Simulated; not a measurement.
Gas-phase electronic energies from the program, PBE0-D4/def2-TZVP geometries. CCSD(T)/CBS adds triple-zeta CCSD(T) − MP2 to the extrapolated MP2 energy (def2 sets, frozen cores). Double bonds are as drawn, so ΔE can hold a change between cis and trans. Functionals use def2-TZVPP. B3LYP here is the variant with VWN-RPA as its local correlation; programs differ in this. For Ge outer-core shells are correlated without core-valence functions, which leaves a few kJ/mol of doubt a bond. Scalar relativity is left out up to krypton. Each species was taken in one conformer, which may not be the lowest.

Consider the redistribution: `F/C=[CH]\[GeH2][F]` + `O[SiH2][AlH2]` → `F/C=[CH]/[GeH3]` + `O[SiH2][AlH][F]`.

`F/C=[CH]\[GeH2][F]`:

Z-matrix (Å, degrees):
```
Ge
F 1 1.745
C 1 1.929 2 104.0
H 1 1.534 2 106.1 3 -120.0
H 1 1.534 2 106.1 3 120.0
C 3 1.318 1 123.1 2 179.7
H 3 1.084 1 119.1 2 -0.3
F 6 1.341 3 121.4 1 -0.0
H 6 1.085 3 127.1 1 -180.0
```

`O[SiH2][AlH2]`:

```xyz
8

O     1.143    1.256   -0.758
Si    0.111   -0.045   -0.756
Al   -0.660   -0.453    1.543
H     1.514    1.516   -1.603
H    -1.043    0.201   -1.679
H     0.793   -1.255   -1.320
H    -1.678   -1.648    1.801
H    -0.179    0.428    2.773
```

`F/C=[CH]/[GeH3]`:

Cartesian coordinates in Å:
```
F 0.792 0.734 -2.551
C 0.735 0.459 -1.243
C -0.364 0.023 -0.655
Ge -0.396 -0.359 1.238
H 1.689 0.641 -0.759
H -1.253 -0.116 -1.263
H -1.437 0.526 1.943
H -0.765 -1.833 1.477
H 1.000 -0.075 1.815
```

`O[SiH2][AlH][F]`:

Cartesian coordinates in Å:
```
O 0.247 1.298 1.425
Si -0.362 0.903 -0.064
Al 0.057 -1.465 -0.595
F 1.188 -2.167 0.394
H 1.031 0.828 1.714
H 0.218 1.775 -1.132
H -1.816 1.216 -0.018
H -0.563 -2.388 -1.723
```

**Question.** Is it downhill or uphill in electronic energy at CCSD(T)/CBS, and by how much? (Estimate.)

**Answer.** Computed: Downhill: ΔE = -32.0 kcal/mol.

**Question.** What do these levels give: PBE0-D4, ωB97X-V, B3LYP, HF/def2-QZVPP, MP2/def2-QZVPP, MP2/CBS(def2)? (Estimate.)

**Answer.** The program gave: PBE0-D4 -30.5, ωB97X-V -29.5, B3LYP -30.9, HF/def2-QZVPP -28.3, MP2/def2-QZVPP -32.6, MP2/CBS(def2) -33.0 kcal/mol.

Largest T1 diagnostic among the species: 0.013.

In def2-TZVPP, CCSD(T) changes the Hartree–Fock value by −2.7 kcal/mol (the triples alone add −0.2 kcal/mol) and MP2 changes it by −3.7 kcal/mol.

Wall times of runs on species here (8 to 9 atoms): PBE0-D4/def2-TZVPP single point (4 runs), 1.7 to 4 s each on 2 to 4 threads; wB97X-V/def2-TZVPP single point (4 runs), 4.8 to 13 s each on 2 to 4 threads; MP2/def2-QZVPP single point (4 runs), 12 to 25 s each on 2 to 4 threads; PBE0-D4/def2-TZVP relaxation (4 runs), 13 s to 3.6 min each on 2 to 4 threads; CCSD(T)/def2-TZVPP single point (4 runs), 27 s to 3 min each on 2 to 4 threads; PBE0-D4/def2-TZVP vibrational analysis (2 runs), 61 s to 1.9 min each on 2 threads. They ran on various Arm Neoverse and Intel Xeon processors. The hosts were shared, and the program was a development build.
